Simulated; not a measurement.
System: SiH4F, the saddle point between SiH3F + H and SiH3 + HF, charge 0, doublet.
wB97X-D3(BJ)/def2-SVP geometry:
```
Si
H 1 1.4825
H 1 1.4825 2 113.88
H 1 1.5049 2 107.65 3 -119.27
H 1 1.6775 2 112.51 4 -111.19
F 5 1.2713 1 86.16 2 -65.12
```
Charge 0, spin multiplicity 2.

Hartree-Fock and CCSD correlation energies in hartree. Open shells are spin-unrestricted; no spin-orbit coupling. Cores are frozen in correlated methods. No relativity.

| basis | X | E(HF) | E(corr, CCSD) |
|---|---|---|---|
| cc-pV(T+d)Z | 3 | -390.63909 | -0.43303 |
| cc-pV(Q+d)Z | 4 | -390.65236 | -0.46391 |
| cc-pV(5+d)Z | 5 | -390.65550 | withheld |

Problem. Fit E(corr) = E∞ + A/X³ to X = 3 and 4, predict X = 5, and compare with the run.

Solution. A = (-0.43303 - (-0.46391))/(1/27 - 1/64) = 1.4422; E∞ = -0.46391 - A/64 = -0.48644; at X = 5, E∞ + A/125 = -0.47491. The run gave -0.47459, 0.32 mEh above the prediction. The same form on X = 4 and 5 gives E∞ = -0.48580, 0.65 mEh above the first estimate.
